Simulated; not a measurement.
Pu+, configuration [Rn] 5f6 7s1.

All-electron calculation, scalar-relativistic Kohn-Sham, PBE, spin-polarised, spherical densities, finite nucleus; open shells are filled with parallel spins first (spin-orbit coupling, left out, can overturn this in heavy ions); Fermi nuclear charge, rms radius 5.8948 fm. Program: a radial shooting solver on a logarithmic mesh with Libxc functionals.

Energy parts (eV):
| part | energy |
|---|---|
| total | -804072.32 |
| kinetic | 952874.90 |
| electron-nucleus | -2041673.93 |
| Hartree | 298078.54 |
| exchange-correlation | -13351.83 |

Orbitals (lengths in bohr, moments of r in powers of bohr; r(90%) holds 90 % of the orbital's charge):
orbital	occ.	eigenvalue (eV)	r(90%)
1s up	1	-122180.0	0.0245
1s down	1	-122180.0	0.0245
2s up	1	-23039.77	0.0868
2s down	1	-23039.75	0.0868
2p up	3	-19010.87	0.0851
2p down	3	-19010.86	0.0851
3s up	1	-5861.211	0.210
3s down	1	-5860.642	0.210
3p up	3	-4747.998	0.221
3p down	3	-4747.403	0.221
3d up	5	-3810.292	0.208
3d down	5	-3809.829	0.208
4s up	1	-1515.165	0.442
4s down	1	-1514.794	0.442
4p up	3	-1151.577	0.482
4p down	3	-1151.269	0.482
4d up	5	-795.5141	0.512
4d down	5	-795.1757	0.511
4f up	7	-422.2359	0.526
4f down	7	-421.6910	0.526
5s up	1	-343.0217	0.903
5s down	1	-341.1735	0.900
5p up	3	-229.6946	1.03
5p down	3	-227.2269	1.02
5d up	5	-112.9844	1.23
5d down	5	-109.8820	1.23
6s up	1	-56.1714	2.01
6s down	1	-52.8638	2.03
6p up	3	-29.4655	2.56
6p down	3	-26.8222	2.60
7s up	1	-9.3490	5.37
5f up	6	-9.1658	2.29
7s down	0	-7.8871	5.40
5f down	0	-5.9514	2.47

The highest occupied level is 5f up at -9.166 eV. Spin moment in Bohr magnetons: 7. The density falls to 0.001 e/bohr^3 at r = 4.54 bohr.

Run time: the run behind this took 1.9 s of wall time on one thread (processor not recorded).
